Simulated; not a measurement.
Geometry optimisation, RKS PBE0/6-31G*.

Input:

```yaml
crystal:
  periodic: [false, false, false]
  atoms:
    - { symbol: Si, position_ang: [0.252318, 0.014393, -0.957361] }
    - { symbol: F, position_ang: [1.37442, -0.030699, 1.591423] }
    - { symbol: H, position_ang: [2.073808, 0.024522, 0.975456] }
    - { symbol: C, position_ang: [-0.99289, 1.442567, -0.704888] }
    - { symbol: H, position_ang: [-2.050065, 1.158096, -0.759275] }
    - { symbol: H, position_ang: [-0.81871, 1.875887, 0.291978] }
    - { symbol: H, position_ang: [-0.802721, 2.253908, -1.41784] }
    - { symbol: C, position_ang: [-0.925098, -1.467098, -0.737661] }
    - { symbol: H, position_ang: [-1.575066, -1.346204, 0.138056] }
    - { symbol: H, position_ang: [-1.59024, -1.490648, -1.615939] }
    - { symbol: H, position_ang: [-0.421256, -2.434823, -0.67435] }
basis:
  gaussian: { orbitals: "6-31G*" }
hamiltonian:
  xc: pbe0
relax:
  f_tol: 0.03
  max_steps: 50
```

Command:

```bash
$ dft run input.yaml --threads 1 --pin off --max-ram 2048MiB --backend cpu --events-out ev --progress --plain --runs-dir out
```

Question: Where does it end, and by what steps?

Answer: The run converged. After 16 steps the energy has fallen by 0.099 eV; H7 moved furthest, 0.79 Å.

| step | energy less start (eV) | largest force component (eV/Å) | accepted |
| --- | --- | --- | --- |
| 0 | 0.0000 | 0.257 | yes |
| 1 | -0.0436 | 0.212 | yes |
| 2 | -0.0614 | 0.330 | yes |
| 3 | -0.0690 | 0.079 | yes |
| 4 | -0.0709 | 0.062 | yes |
| 5 | -0.0728 | 0.157 | yes |
| 6 | -0.0744 | 0.208 | yes |
| 7 | -0.0758 | 0.162 | yes |
| 8 | -0.0775 | 0.229 | yes |
| 9 | -0.0800 | 0.243 | yes |
| 10 | -0.0815 | 0.370 | yes |
| 11 | -0.0856 | 0.293 | yes |
| 12 | -0.0872 | 0.229 | yes |
| 13 | -0.0844 | 0.246 | no |
| 14 | -0.0963 | 0.090 | yes |
| 15 | -0.0977 | 0.080 | yes |
| 16 | -0.0990 | 0.021 | yes |

```xyz
11
Properties=species:S:1:pos:R:3
Si 0.258 -0.010 -0.982
F 1.204 0.073 1.082
H 2.005 0.056 0.580
C -0.937 1.442 -0.648
H -1.739 1.408 -1.401
H -1.421 1.373 0.334
H -0.451 2.419 -0.735
C -0.906 -1.465 -0.563
H -1.528 -1.293 0.325
H -1.592 -1.591 -1.415
H -0.371 -2.412 -0.446
```

Whether the end is a true minimum wasn't checked by a vibrational analysis.

Run time: 72 s on 1 thread of AMD EPYC 7R43 64-Core Processor (Zen 3) (shared host), peak memory 0.16 GiB.
